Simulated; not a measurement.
A set of 12 reactions (ligand exchange), with CCSD(T)/CBS values in kJ/mol:

```tsv
reaction	ΔE
`CO[SiH2]O[SiH3]` + `[SH][GeH3]` → `CO[SiH2][S][GeH3]` + `O[SiH3]`	56.5
`CO[Si](Cl)(Cl)Cl` + H₂Te → `Cl[Si](Cl)(Cl)[TeH]` + CH₃OH	56.2
`[CH3][AlH][Se]C` + `[SiH3]S` → `[CH3][AlH][S][SiH3]` + `C[SeH]`	-6.0
`[SiH3]C1=CN1[SiH3]` + `O[SiH](O)S` → `O[SiH](O)S[SiH3]` + `[SiH3]C1=CN1`	-39.3
`O[SiH](O)C[SiH2]Cl` + `CCO` → `CCO[SiH2]Cl` + `C[SiH](O)O`	-87.1
`F[SiH](Cl)[SiH2][SiH3]` + `[NH2][GeH3]` → `F[SiH](Cl)[NH][GeH3]` + `[SiH3][SiH3]`	-90.8
`O[Si@H](F)C[Si@H](O)F` + H–F → `O[SiH](F)F` + `C[SiH](O)F`	-131.0
`BNC[TeH]` + `O[SiH2]S` → `BO[SiH2]S` + `NC[TeH]`	27.0
`C[O][Sc]([NH2])[OH]` + HCl → `C[O][Sc]([OH])[Cl]` + NH₃	-124.8
`C[NH][GeH]([F])[F]` + H₂Se → `[F][GeH]([F])[SeH]` + CH₃NH₂	-27.0
`O[SiH2][SiH3]` + `O[Si]Br` → `[SiH3]O[Si]Br` + `O[SiH3]`	-105.0
`BC[SiH](C)Cl` + NH₃ → `C[SiH](N)Cl` + `BC`	-42.0
```

Isolated molecules relaxed with PBE0-D4/def2-TZVP; ΔE leaves out vibrations. CCSD(T)/CBS is the MP2 limit (def2-TZVPP, def2-QZVPP) plus CCSD(T) − MP2 in def2-TZVPP, frozen cores. This one scheme is used for every species. DFT in def2-TZVPP. Elements past krypton have def2 core potentials. For Br, Ge, Sc, Se, Te outer-core shells are correlated without core-valence functions, which leaves a few kJ/mol of doubt a bond. Scalar relativity is left out up to krypton. Each species was taken in one conformer, which may not be the lowest.

(1) Give the mean, mean absolute and largest difference (level minus CCSD(T)/CBS, kJ/mol) for: r2SCAN-D4, ωB97M-V, B2PLYP, PBE, PBE0, HF/def2-TZVPP, MP2/def2-TZVPP, SCS-MP2/def2-TZVPP, CCSD/def2-TZVPP, CCSD(T)/def2-TZVPP, HF/def2-QZVPP, MP2/def2-QZVPP, SCS-MP2/def2-QZVPP, MP2/CBS(def2). (Estimate.)

The largest T1 diagnostic in the set is 0.016, for `C[O][Sc]([NH2])[OH]` (customary mark 0.02).

CCSD(T)/CBS is a level of theory with its own doubt, and the functionals carry their triple-zeta basis error, so these figures describe this set and don't rank the functionals.

Answers

(1) The calculation gave: 
```csv
level,mean,mean absolute,largest
r2SCAN-D4,0.3,4.2,10.7
ωB97M-V,-0.3,2.0,8.2
B2PLYP,-1.4,5.0,-13.0
PBE,3.0,9.4,31.6
PBE0,0.9,6.7,22.4
HF/def2-TZVPP,-7.9,17.7,-35.6
MP2/def2-TZVPP,-1.2,2.7,-9.0
SCS-MP2/def2-TZVPP,-1.8,5.2,-13.0
CCSD/def2-TZVPP,0.3,4.2,14.7
CCSD(T)/def2-TZVPP,1.3,2.2,11.4
HF/def2-QZVPP,-8.3,18.9,-38.3
MP2/def2-QZVPP,-2.1,2.8,-9.7
SCS-MP2/def2-QZVPP,-2.7,4.7,-13.3
MP2/CBS(def2),-2.5,3.2,-9.3
```

Wall-clock times of runs on species here (2 to 13 atoms): PBE0-D4/def2-TZVPP single point (46 runs), 0.15 to 13 s each on 2 to 4 threads, plus one NVIDIA H100 GPU for 4 of the runs; CCSD(T)/def2-QZVPP single point (7 runs), 0.75 to 87 s each on 2 threads, plus one NVIDIA H100 GPU for one of the runs; MP2/def2-QZVPP single point (39 runs), 3.6 to 44 s each on 2 to 4 threads, plus one NVIDIA H100 GPU for 4 of the runs; PBE0-D4/def2-TZVP vibrational analysis (37 runs), 1.2 s to 5.1 min each on 2 to 4 threads, plus one NVIDIA H100 GPU for 2 of the runs. They ran on various AMD EPYC, Arm Neoverse and Intel Xeon processors (where recorded). Some hosts and some GPUs were shared, so the times are rough. The program was a development build.
